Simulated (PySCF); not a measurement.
Al(H)2(Me)(MeCN) (C₃H₈AlN), SMILES CC#N.[CH3][AlH2] (of its parts, which are bonded in the computed structure), neutral, multiplicity 1. Atoms are numbered in the order given.

```xyz
13

Al    -1.5286     0.4806     0.2622
H     -2.1356    -0.5879     1.2902
H     -2.2023     0.5479    -1.1898
C     -0.7677     2.1523     1.0074
H     -1.5744     2.8316     1.3375
H     -0.1676     2.7106     0.2673
H     -0.1277     1.9701     1.8888
C      2.3827    -1.7767    -0.8803
C      1.1614    -1.0755    -0.5245
N      0.1903    -0.5213    -0.2433
H      3.2548    -1.2264    -0.4963
H      2.4609    -1.8576    -1.9750
H      2.3733    -2.7869    -0.4440
```

The structure is a stationary point at B3LYP-D3(BJ)/def2-SVP. The structure was generated by enumeration; whether it is a known compound was not checked.

All values below come from PySCF with PBE/def2-TZVP.

ESP charges are fitted to the potential on shells at 1.4 to 2.0 van der Waals radii. Atomic charges (e):

| atom | ESP fit | IAO |
|---|---|---|
| Al1 | (withheld) | 0.57 |
| H2 | -0.31 | -0.22 |
| H3 | -0.31 | -0.22 |
| C4 | (withheld) | -0.80 |
| H5 | 0.12 | 0.15 |
| H6 | 0.10 | 0.14 |
| H7 | 0.10 | 0.14 |
| C8 | -0.69 | -0.46 |
| C9 | 0.53 | 0.23 |
| N10 | (withheld) | -0.14 |
| H11 | (withheld) | 0.21 |
| H12 | (withheld) | 0.21 |
| H13 | (withheld) | 0.21 |

Task: Fill in the missing entries. (The exact figures need the calculation; the answer reports its results.)

Result: 
- Al1, ESP fit: 0.69
- C4, ESP fit: -0.59
- N10, ESP fit: -0.37
- H11, ESP fit: 0.25
- H12, ESP fit: 0.24
- H13, ESP fit: 0.24
